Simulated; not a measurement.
## Nudged elastic band run: CH$_{5}$ClF$_{2}$Si

Input:

```yaml
crystal:
  periodic: [false, false, false]
  atoms:
    - { symbol: Si, position_ang: [-0.822222, -0.212089, -0.592807] }
    - { symbol: C, position_ang: [0.771464, -0.977164, -0.078626] }
    - { symbol: F, position_ang: [-1.235878, -0.702698, -2.075042] }
    - { symbol: F, position_ang: [-0.60956, 1.404587, -0.719292] }
    - { symbol: H, position_ang: [-1.981648, -0.432616, 0.30051] }
    - { symbol: H, position_ang: [0.099241, 2.217163, 0.921049] }
    - { symbol: Cl, position_ang: [0.463596, 2.099083, 2.156123] }
    - { symbol: H, position_ang: [0.664676, -2.065505, 0.045572] }
    - { symbol: H, position_ang: [1.548695, -0.788112, -0.834881] }
    - { symbol: H, position_ang: [1.101636, -0.54255, 0.877494] }
basis:
  gaussian: { orbitals: def2-SVP }
hamiltonian:
  xc: pbe0
  dispersion: d4
neb:
  order_check: false
  images: 7
  f_tol: 0.05
  max_iterations: 60
  final_atoms:
    - { symbol: Si, position_ang: [-1.78102969, 0.58196186, -0.38172579] }
    - { symbol: C, position_ang: [1.72346303, -0.60269086, 0.30646066] }
    - { symbol: F, position_ang: [-1.65758116, -1.00888976, -0.21290646] }
    - { symbol: F, position_ang: [-0.71899543, 1.03539444, -1.49597953] }
    - { symbol: H, position_ang: [-3.14061314, 0.92898777, -0.82260188] }
    - { symbol: H, position_ang: [1.65821782, -0.0002612, 1.2226024] }
    - { symbol: Cl, position_ang: [-1.31140538, 1.47295657, 1.38103173] }
    - { symbol: H, position_ang: [0.93545036, -1.36706885, 0.31740444] }
    - { symbol: H, position_ang: [1.58510032, 0.04737661, -0.56787877] }
    - { symbol: H, position_ang: [2.70739327, -1.08766758, 0.2536932] }
  initial_path:
    images:
      - { positions_ang: [[-0.822222, -0.212089, -0.592807], [0.771464, -0.977164, -0.078626], [-1.235878, -0.702698, -2.075042], [-0.60956, 1.404587, -0.719292], [-1.981648, -0.432616, 0.30051], [0.099241, 2.217163, 0.921049], [0.463596, 2.099083, 2.156123], [0.664676, -2.065505, 0.045572], [1.548695, -0.788112, -0.834881], [1.101636, -0.54255, 0.877494]] }
      - { positions_ang: [[-0.85528386, -0.0824091, -0.52755976], [0.81737449, -0.89171621, -0.0304032], [-1.21162602, -0.71451033, -1.94305813], [-0.60892057, 1.44053417, -0.85488359], [-2.03231878, -0.30995903, 0.31474413], [0.21714157, 1.77273607, 0.91884039], [0.25721361, 2.01228233, 2.01956962], [0.63508283, -1.95740489, 0.08908042], [1.50394423, -0.71361953, -0.84534766], [1.27739251, -0.55583449, 0.85911777]] }
      - { positions_ang: [[-0.88834572, 0.0472708, -0.46231252], [0.86328498, -0.80626841, 0.0178196], [-1.18737404, -0.72632265, -1.81107425], [-0.60828113, 1.47648135, -0.99047517], [-2.08298957, -0.18730205, 0.32897827], [0.33504214, 1.32830915, 0.91663179], [0.05083122, 1.92548165, 1.88301625], [0.60548965, -1.84930479, 0.13258883], [1.45919346, -0.63912706, -0.85581433], [1.45314901, -0.56911898, 0.84074155]] }
      - { positions_ang: [[-0.92140758, 0.17695069, -0.39706528], [0.90919547, -0.72082062, 0.0660424], [-1.16312207, -0.73813498, -1.67909038], [-0.6076417, 1.51242852, -1.12606676], [-2.13366035, -0.06464508, 0.3432124], [0.45294271, 0.88388222, 0.91442318], [-0.15555117, 1.83868098, 1.74646287], [0.57589648, -1.74120468, 0.17609725], [1.41444269, -0.56463459, -0.86628099], [1.62890552, -0.58240348, 0.82236532]] }
      - { positions_ang: [[-0.95446944, 0.30663059, -0.33181805], [0.95510596, -0.63537282, 0.1142652], [-1.13887009, -0.7499473, -1.54710651], [-0.60700226, 1.5483757, -1.26165835], [-2.18433113, 0.0580119, 0.35744654], [0.57084328, 0.43945529, 0.91221457], [-0.36193355, 1.75188031, 1.6099095], [0.5463033, -1.63310458, 0.21960566], [1.36969191, -0.49014212, -0.87674765], [1.80466203, -0.59568797, 0.80398909]] }
      - { positions_ang: [[-1.16110951, 0.37546341, -0.34429498], [1.14719523, -0.62720233, 0.16231406], [-1.26854786, -0.81468292, -1.21355649], [-0.63500055, 1.42013038, -1.32023864], [-2.42340163, 0.27575586, 0.06243443], [0.84268692, 0.32952617, 0.98981153], [-0.59930151, 1.68214937, 1.55269005], [0.64359007, -1.56659565, 0.24405536], [1.42354402, -0.35576244, -0.79953043], [2.03034484, -0.71868287, 0.66641512]] }
      - { positions_ang: [[-1.36774957, 0.44429623, -0.35677192], [1.33928449, -0.61903184, 0.21036293], [-1.39822563, -0.87941853, -0.88000648], [-0.66299884, 1.29188507, -1.37881894], [-2.66247213, 0.49349983, -0.23257767], [1.11453055, 0.21959704, 1.06740849], [-0.83666947, 1.61241844, 1.49547061], [0.74087683, -1.50008671, 0.26850505], [1.47739612, -0.22138276, -0.72231321], [2.25602765, -0.84167777, 0.52884114]] }
      - { positions_ang: [[-1.57438963, 0.51312905, -0.36924885], [1.53137376, -0.61086135, 0.2584118], [-1.52790339, -0.94415415, -0.54645647], [-0.69099714, 1.16363976, -1.43739924], [-2.90154263, 0.7112438, -0.52758978], [1.38637419, 0.10966792, 1.14500544], [-1.07403743, 1.5426875, 1.43825117], [0.83816359, -1.43357778, 0.29295474], [1.53124822, -0.08700307, -0.64509599], [2.48171046, -0.96467268, 0.39126717]] }
      - { positions_ang: [[-1.78102969, 0.58196186, -0.38172579], [1.72346303, -0.60269086, 0.30646066], [-1.65758116, -1.00888976, -0.21290646], [-0.71899543, 1.03539444, -1.49597953], [-3.14061314, 0.92898777, -0.82260188], [1.65821782, -0.0002612, 1.2226024], [-1.31140538, 1.47295657, 1.38103173], [0.93545036, -1.36706885, 0.31740444], [1.58510032, 0.04737661, -0.56787877], [2.70739327, -1.08766758, 0.2536932]] }
```

Run as:

```bash
$ dft run input.yaml --threads 2 --pin off --max-ram 3072MiB --backend cpu --events-out ev --progress --plain --runs-dir out
```

Output, in part (warnings, iteration lines, the closing report on the highest movable image, with atoms numbered from 0):

```
NEB end point (image 0): max|allowed force component| = 7.602e-3 eV/Å (the criterion of neb.relax_end_points is 1.000e-2)
NEB end point (image 8): max|allowed force component| = 1.230e-2 eV/Å (the criterion of neb.relax_end_points is 1.000e-2)
NEB iter   1: max|band force component| = 1.112e1 eV/Å  barrier→ = 3.0844 eV  barrier← = 3.8813 eV  Δτ_max = 0.2000 Å  (228 SCF iters)
NEB iter   2: max|band force component| = 5.022e0 eV/Å  barrier→ = 1.8787 eV  barrier← = 2.6756 eV  Δτ_max = 0.2000 Å  (203 SCF iters)
NEB iter   3: max|band force component| = 2.126e0 eV/Å  barrier→ = 1.5602 eV  barrier← = 2.3572 eV  Δτ_max = 0.1998 Å  (195 SCF iters)
NEB iter   4: max|band force component| = 8.731e-1 eV/Å  barrier→ = 1.4557 eV  barrier← = 2.2527 eV  Δτ_max = 0.1958 Å  (196 SCF iters)
NEB iter   5: max|band force component| = 5.713e-1 eV/Å  barrier→ = 1.4896 eV  barrier← = 2.2866 eV  Δτ_max = 0.1442 Å  (195 SCF iters)
NEB iter   6: max|band force component| = 8.620e-1 eV/Å  barrier→ = 1.3357 eV  barrier← = 2.1327 eV  CI = image 4  Δτ_max = 0.1894 Å  (196 SCF iters)
NEB iter   7: max|band force component| = 6.554e-1 eV/Å  barrier→ = 1.7076 eV  barrier← = 2.5046 eV  CI = image 4  Δτ_max = 0.2000 Å  (199 SCF iters)
NEB iter   8: max|band force component| = 3.255e-1 eV/Å  barrier→ = 1.7764 eV  barrier← = 2.5733 eV  CI = image 4  Δτ_max = 0.1308 Å  (192 SCF iters)
NEB iter   9: max|band force component| = 2.139e-1 eV/Å  barrier→ = 1.7736 eV  barrier← = 2.5706 eV  CI = image 4  Δτ_max = 0.0981 Å  (196 SCF iters)
NEB iter  10: max|band force component| = 1.394e-1 eV/Å  barrier→ = 1.7702 eV  barrier← = 2.5672 eV  CI = image 4  Δτ_max = 0.0319 Å  (191 SCF iters)
NEB iter  11: max|band force component| = 1.206e-1 eV/Å  barrier→ = 1.7684 eV  barrier← = 2.5654 eV  CI = image 4  Δτ_max = 0.0206 Å  (189 SCF iters)
NEB iter  12: max|band force component| = 6.642e-2 eV/Å  barrier→ = 1.7683 eV  barrier← = 2.5653 eV  CI = image 4  Δτ_max = 0.0172 Å  (171 SCF iters)
NEB iter  13: max|band force component| = 1.364e-1 eV/Å  barrier→ = 1.7683 eV  barrier← = 2.5653 eV  CI = image 4  Δτ_max = 0.0086 Å  (164 SCF iters)
NEB iter  14: max|band force component| = 9.810e-3 eV/Å  barrier→ = 1.7683 eV  barrier← = 2.5652 eV  CI = image 4  Δτ_max = 0.0000 Å  (341 SCF iters)
Total energy: -26929.30393244 eV, -989.6336661792 hartree
Atom 0 at    -0.881872     0.320595    -0.346876 Å, force     0.001282     0.002942     0.005477 eV/Å
Atom 1 at     0.898028    -0.624340     0.119473 Å, force    -0.002942    -0.002383     0.003116 eV/Å
Atom 2 at    -1.054468    -0.784813    -1.539777 Å, force    -0.001221    -0.004163    -0.004664 eV/Å
Atom 3 at    -0.619313     1.617518    -1.261543 Å, force    -0.000776     0.000297    -0.001397 eV/Å
Atom 4 at    -2.112503     0.051792     0.405931 Å, force     0.002989     0.000106    -0.000028 eV/Å
Atom 5 at     0.491489     0.362386     0.836165 Å, force    -0.000833    -0.001230    -0.001451 eV/Å
Atom 6 at    -0.271815     1.672573     1.574039 Å, force     0.000924     0.001283     0.000492 eV/Å
Atom 7 at     0.500808    -1.635958     0.271244 Å, force     0.001689     0.001805    -0.003029 eV/Å
Atom 8 at     1.314473    -0.492551    -0.888224 Å, force     0.000081     0.000952     0.001411 eV/Å
Atom 9 at     1.735174    -0.487103     0.829668 Å, force    -0.001193     0.000391     0.000074 eV/Å
Dipole moment:     0.388106    -0.586106     0.115864 e Å
```

The run converged. Neighbouring images differ by up to 1.3 eV, so the band resolves the path poorly. A vibrational analysis at the climbing image gives one clearly imaginary mode, 669i cm⁻¹: a first-order saddle point. The orbitals stay closed-shell, which can raise the energy where a bond breaks towards radicals; this wasn't checked here.

Final band (atoms are numbered from 1 in the order of the input):

| image | path coordinate (Å) | energy (eV) | Si1–C2 (Å) | H6–Cl7 (Å) | Si1–Cl7 (Å) |
| --- | --- | --- | --- | --- | --- |
| 0 | 0.00 | 0.00 | 1.84 | 1.29 | 3.81 |
| 1 | 0.84 | 0.07 | 1.84 | 1.29 | 3.58 |
| 2 | 1.67 | 0.27 | 1.86 | 1.28 | 3.44 |
| 3 | 2.51 | 0.67 | 1.89 | 1.31 | 2.96 |
| 4 | 3.35 | 1.77 | 2.07 | 1.69 | 2.43 |
| 5 | 4.52 | 0.50 | 2.85 | 2.14 | 2.11 |
| 6 | 5.70 | -0.57 | 3.54 | 2.43 | 2.04 |
| 7 | 6.87 | -0.77 | 3.87 | 2.96 | 2.03 |
| 8 | 8.05 | -0.80 | 3.76 | 3.32 | 2.03 |

Run time: 4.6 min on 2 threads of Intel(R) Xeon(R) Platinum 8259CL CPU @ 2.50GHz (Skylake/Cascade Lake) (shared host), peak memory 0.26 GiB.
